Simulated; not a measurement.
fac-MnBr3(THF)3 (C12H24Br3MnO3). Total charge 0; quintet. Geometry PBE-D4/def2-SVP, basis def2-TZVP.

Cartesian coordinates in Å:
```
Br -2.763 -1.754 -1.190
Br 0.451 -2.302 -2.743
Br -0.487 -3.303 1.008
C 2.096 0.210 -0.779
C 3.588 0.029 -0.539
C 3.729 -1.494 -0.652
C 2.483 -1.999 0.066
C 0.149 -0.026 2.356
C -0.549 0.193 3.696
C -1.817 -0.651 3.516
C -2.179 -0.363 2.063
C -1.540 1.660 -0.765
C -1.892 2.702 -1.821
C -2.056 1.822 -3.065
C -0.916 0.822 -2.901
Mn -0.488 -1.462 -0.610
O 1.481 -0.937 -0.121
O -0.913 -0.150 1.380
O -0.734 0.671 -1.458
H 1.654 1.124 -0.338
H 1.847 0.163 -1.860
H 4.197 0.585 -1.279
H 3.871 0.381 0.475
H 3.695 -1.804 -1.716
H 4.660 -1.889 -0.200
H 2.069 -2.935 -0.352
H 2.623 -2.119 1.160
H 0.811 0.810 2.050
H 0.736 -0.970 2.360
H 0.078 -0.124 4.553
H -0.807 1.264 3.839
H -1.581 -1.728 3.633
H -2.631 -0.388 4.219
H -2.708 -1.193 1.558
H -2.787 0.565 1.963
H -0.955 2.043 0.092
H -2.454 1.160 -0.376
H -2.803 3.275 -1.556
H -1.059 3.424 -1.956
H -3.030 1.291 -3.034
H -1.994 2.379 -4.020
H -1.119 -0.177 -3.330
H 0.040 1.199 -3.326
```

| run | HOMO (eV) | LUMO (eV) |
| --- | --- | --- |
| A | -8.83 | -2.45 |
| B | -6.41 | -4.22 |
| C | -4.78 | -4.36 |
| D | -5.29 | -4.70 |

LC-ωPBE has ω = 0.4 bohr⁻¹. Single mean-field runs in def2-TZVP are fitted with def2-universal-jkfit. No other spin state of charge 0 was run. Another isomer (quintet) lies 0.37 eV lower at PBE0-D4/def2-TZVP; other spin states weren't run for this one.

HOMO and LUMO are taken over both spins.

The runs used LC-ωPBE, PBE, PBE0, r2SCAN. Estimate which is which.

A LC-ωPBE (range-separated); B PBE0 (25 % exact exchange); C PBE (0 % exact exchange); D r2SCAN (0 % exact exchange). Exact exchange lowers occupied and raises empty levels; among semilocal functionals meta-GGAs tend to open the gap a little, and such runs are hard to tell apart. The gap grows from 0.42 eV (PBE) to 6.38 eV (LC-ωPBE). At LC-ωPBE/def2-TZVP, PBE0-D4/def2-TZVP, r2SCAN-D4/def2-TZVP the charge 0 quintet is spin-contaminated (final ⟨S²⟩ up to 6.26, 6.00 for a pure state).

Wall time of the runs with 43 atoms in the input: PBE-D4/def2-TZVP single point, 12 s; PBE0-D4/def2-TZVP single point, 13 s; r2SCAN-D4/def2-TZVP single point, 14 s; LC-wPBE/def2-TZVP single point, 22 s. They ran on one NVIDIA H100 GPU, with 4 threads of AMD EPYC 7R13. Launch command: `dft run in.yaml --threads 4 --pin off --events-out ev --progress --plain --max-ram 66560MiB --backend cuda --devices 0, --max-vram 37GiB`. This isn't a like-for-like benchmark. The hosts and some GPUs were shared, and the program was a development build.
